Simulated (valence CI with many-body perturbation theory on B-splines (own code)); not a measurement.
# Level structure of Bh101+

Computed by configuration interaction combined with many-body perturbation theory (CI+MBPT): four valence electrons over a frozen Dirac-Fock core [He], a basis of 11 s, 11 p, 10 d, 8 f, 5 g, 2 h functions for each j, with the one-electron correlation potential Σ1 (screened to all orders), the two-electron term Σ2, the three-electron term Σ3, Breit, model QED; selected single and double excitations, second order for the rest, scaled by the run's own slope (own B-spline code, finite nucleus).

The last digits are not significant, and no measured levels were compared; by estimate large intervals hold to a few tenths of a per cent, small ones and those within an open d or f shell to about a per cent. Among the levels kept, up to 1400 cm⁻¹ of a level comes from second order outside the variational space, and about a tenth of that is noise between levels of different J, which matters for small intervals.

Levels 1 to 45 of 117, with energies above the lowest level, (2s^2 2p1/2^2) J=0. "Leading %" is the weight of the configuration and term that name the level; weights of strongly mixed levels are sums over their largest components and can fall short. In the jj column 3d3/2^4 stands for four electrons in 3d with j = 3/2.

| No. | Configuration | Term | J | E (× 10³ cm⁻¹) | Leading % | Second component | Leading jj | g |
| --- | --- | --- | --- | --- | --- | --- | --- | --- |
| 1 | 2s2 2p2 | 3P | 0 | 0.00 | 67 | 33 % 2s2 2p2 1S | 2s^2 2p1/2^2 (100 %) |  |
| 2 | 2s2 2p2 | 3P | 1 | 70193 | 100 |  | 2s^2 2p1/2 2p3/2 (100 %) | 1.433 |
| 3 | 2s2 2p2 | 1D | 2 | 70283 | 66 | 34 % 2s2 2p2 3P | 2s^2 2p1/2 2p3/2 (100 %) | 1.078 |
| 4 | 2s 2p3 | 3P° | 2 | 74626 | 50 | 23 % 2s 2p3 5S° | 2s 2p1/2^2 2p3/2 (100 %) | 1.419 |
| 5 | 2s 2p3 | 1P° | 1 | 75863 | 33 | 28 % 2s 2p3 3D° | 2s 2p1/2^2 2p3/2 (100 %) | 1.093 |
| 6 | 2s2 2p2 | 3P | 2 | 141290 | 66 | 33 % 2s2 2p2 1D | 2s^2 2p3/2^2 (99 %) | 1.253 |
| 7 | 2s2 2p2 | 1S | 0 | 142200 | 67 | 33 % 2s2 2p2 3P | 2s^2 2p3/2^2 (99 %) |  |
| 8 | 2s 2p3 | 5S° | 2 | 144630 | 51 | 45 % 2s 2p3 3D° | 2s 2p1/2 2p3/2^2 (100 %) | 1.508 |
| 9 | 2s 2p3 | 3D° | 3 | 144950 | 100 |  | 2s 2p1/2 2p3/2^2 (100 %) | 1.240 |
| 10 | 2s 2p3 | 3P° | 0 | 146090 | 100 |  | 2s 2p1/2 2p3/2^2 (100 %) |  |
| 11 | 2s 2p3 | 1D° | 2 | 146360 | 74 | 21 % 2s 2p3 3D° | 2s 2p1/2 2p3/2^2 (100 %) | 0.994 |
| 12 | 2s 2p3 | 3S° | 1 | 146380 | 54 | 43 % 2s 2p3 3D° | 2s 2p1/2 2p3/2^2 (100 %) | 1.273 |
| 13 | 2s 2p3 | 3P° | 1 | 146430 | 64 | 32 % 2s 2p3 1P° | 2s 2p1/2 2p3/2^2 (100 %) | 1.215 |
| 14 | 2p4 | 3P | 2 | 151060 | 66 | 33 % 2p4 1D | 2p1/2^2 2p3/2^2 (99 %) | 1.257 |
| 15 | 2p4 | 1S | 0 | 151970 | 66 | 34 % 2p4 3P | 2p1/2^2 2p3/2^2 (99 %) |  |
| 16 | 2s2 2p 3s | 3P° | 0 | 214950 | 100 |  | 2s^2 2p1/2 3s (100 %) |  |
| 17 | 2s2 2p 3s | 3P° | 1 | 214960 | 67 | 33 % 2s2 2p 3s 1P° | 2s^2 2p1/2 3s (100 %) | 1.247 |
| 18 | 2s2 2p 3p | 3D | 1 | 216130 | 74 | 22 % 2s2 2p 3p 1P | 2s^2 2p1/2 3p1/2 (100 %) | 0.578 |
| 19 | 2s 2p3 | 3P° | 2 | 216650 | 50 | 21 % 2s 2p3 5S° | 2s 2p3/2^3 (100 %) | 1.404 |
| 20 | 2s2 2p 3p | 3P | 0 | 217000 | 66 | 33 % 2s2 2p 3p 1S | 2s^2 2p1/2 3p1/2 (99 %) |  |
| 21 | 2s 2p3 | 1P° | 1 | 217880 | 34 | 27 % 2s 2p3 3D° | 2s 2p3/2^3 (100 %) | 1.103 |
| 22 | 2s 2p2 3s | 5P | 1 | 219150 | 38 | 33 % 2s 2p2 3s 3S | 2s 2p1/2^2 3s (100 %) | 1.926 |
| 23 | 2s 2p2 3s | 3P | 0 | 219790 | 66 | 32 % 2s 2p2 3s 1S | 2s 2p1/2^2 3s (99 %) |  |
| 24 | 2s 2p2 3p | 3P° | 1 | 220490 | 33 | 19 % 2s 2p2 3p 5D° | 2s 2p1/2^2 3p1/2 (100 %) | 1.257 |
| 25 | 2s 2p2 3p | 3P° | 0 | 220550 | 55 | 38 % 2s 2p2 3p 5D° | 2s 2p1/2^2 3p1/2 (100 %) |  |
| 26 | 2p4 | 3P | 1 | 221820 | 100 |  | 2p1/2 2p3/2^3 (100 %) | 1.433 |
| 27 | 2p4 | 1D | 2 | 221900 | 67 | 33 % 2p4 3P | 2p1/2 2p3/2^3 (100 %) | 1.075 |
| 28 | 2s2 2p 3p | 3D | 2 | 237240 | 50 | 33 % 2s2 2p 3p 1D | 2s^2 2p1/2 3p3/2 (100 %) | 1.110 |
| 29 | 2s2 2p 3p | 3P | 1 | 237260 | 50 | 30 % 2s2 2p 3p 3S | 2s^2 2p1/2 3p3/2 (100 %) | 1.488 |
| 30 | 2s2 2p 3d | 3F° | 2 | 238070 | 75 | 20 % 2s2 2p 3d 1D° | 2s^2 2p1/2 3d3/2 (100 %) | 0.708 |
| 31 | 2s2 2p 3d | 3D° | 1 | 238290 | 50 | 33 % 2s2 2p 3d 1P° | 2s^2 2p1/2 3d3/2 (100 %) | 0.821 |
| 32 | 2s 2p2 3p | 3P° | 2 | 241450 | 38 | 17 % 2s 2p2 3p 5P° | 2s 2p1/2^2 3p3/2 (99 %) | 1.447 |
| 33 | 2s 2p2 3p | 3D° | 1 | 241570 | 28 | 22 % 2s 2p2 3p 1P° | 2s 2p1/2^2 3p3/2 (100 %) | 1.148 |
| 34 | 2s 2p2 3d | 3D | 1 | 242310 | 49 | 32 % 2s 2p2 3d 5F | 2s 2p1/2^2 3d3/2 (100 %) | 0.480 |
| 35 | 2s 2p2 3d | 3D | 2 | 242320 | 30 | 16 % 2s 2p2 3d 3F | 2s 2p1/2^2 3d3/2 (100 %) | 1.052 |
| 36 | 2s2 2p 3d | 3F° | 3 | 242630 | 45 | 33 % 2s2 2p 3d 1F° | 2s^2 2p1/2 3d5/2 (100 %) | 1.064 |
| 37 | 2s2 2p 3d | 3P° | 2 | 242640 | 47 | 35 % 2s2 2p 3d 3D° | 2s^2 2p1/2 3d5/2 (99 %) | 1.275 |
| 38 | 2s 2p2 3d | 3D | 3 | 246750 | 40 | 15 % 2s 2p2 3d 5D | 2s 2p1/2^2 3d5/2 (100 %) | 1.290 |
| 39 | 2s 2p2 3d | 3D | 2 | 246940 | 27 | 23 % 2s 2p2 3d 3F | 2s 2p1/2^2 3d5/2 (100 %) | 1.043 |
| 40 | 2s2 2p 3s | 3P° | 2 | 286390 | 99 |  | 2s^2 2p3/2 3s (99 %) | 1.428 |
| 41 | 2s2 2p 3s | 1P° | 1 | 286520 | 66 | 33 % 2s2 2p 3s 3P° | 2s^2 2p3/2 3s (98 %) | 1.080 |
| 42 | 2s2 2p 4s | 3P° | 0 | 287390 | 100 |  | 2s^2 2p1/2 4s (100 %) |  |
| 43 | 2s2 2p 4s | 3P° | 1 | 287420 | 66 | 33 % 2s2 2p 4s 1P° | 2s^2 2p1/2 4s (100 %) | 1.258 |
| 44 | 2s2 2p 4p | 3D | 1 | 287880 | 74 | 22 % 2s2 2p 4p 1P | 2s^2 2p1/2 4p1/2 (99 %) | 0.594 |
| 45 | 2s2 2p 3p | 3D | 2 | 287900 | 48 | 32 % 2s2 2p 3p 1D | 2s^2 2p3/2 3p1/2 (97 %) | 1.098 |

The ionisation energy to 2s2 2p 2P°_1/2 of the next ion comes out as 46103 eV (NIST: 46100 ± 500 eV (theoretical)). All 117 levels together are meant to be complete up to 313030 × 10³ cm⁻¹.

Run time: the run behind this took 98 s of wall time on one thread of Arm Neoverse V1. The host was shared, so the time is rough.
